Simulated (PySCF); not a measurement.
Whose spectrum? (heteroacene and heterole-fused PAH)

All values: TDDFT PBE0/def2-SVP, gas phase, PySCF SCF with an in-house response code, fitting set def2-universal-JFIT up to Ne and JKFIT beyond, grid level 1 (kernel 0), vertical, one conformer each, geometries GFN2-xTB; core orbitals frozen in the response, virtual orbitals above 1.5 Eh left out. The lowest 6 singlets were sought, and the brightest is taken among them. The runs took 2 to 4 CPU minutes each on shared server CPUs.

One system has its HOMO at -6.11 eV, its LUMO at -1.32 eV and these singlet states:

| state | eV | f |
| --- | --- | --- |
| S1 | 4.11 | 0.064 |
| S2 | 4.23 | 0.039 |
| S3 | 4.28 | 0.009 |
| S4 | 4.68 | 0.027 |
| S5 | 4.81 | 0.031 |
| S6 | 5.08 | 0.632 |

Question: Which is it?
A. C1=Cc2c(c3ccccc3c3ccccc23)C1 (C17H12)
B. c1ccc2c(c1)c1ccccc1c1cscc21 (C16H10S)
C. O=P1(c2ccccc2)C=c2c(c3ccccc3c3ccccc23)=C1 (C22H15OP)

Answer: B.

Question: How do the candidates compare?

Answer: 
```tsv
system	HOMO / eV	LUMO / eV	S1 / eV	f(S1)	brightest state sought / eV
C1=Cc2c(c3ccccc3c3ccccc23)C1	-5.76	-1.29	3.81	0.057	5.00
O=P1(c2ccccc2)C=c2c(c3ccccc3c3ccccc23)=C1	-6.16	-2.60	2.77	0.007	4.10
c1ccc2c(c1)c1ccccc1c1cscc21	-6.11	-1.32	4.11	0.064	5.08
```

Hardware for the timed run behind this: 2 threads of Arm Neoverse V1. The host was shared with other jobs.
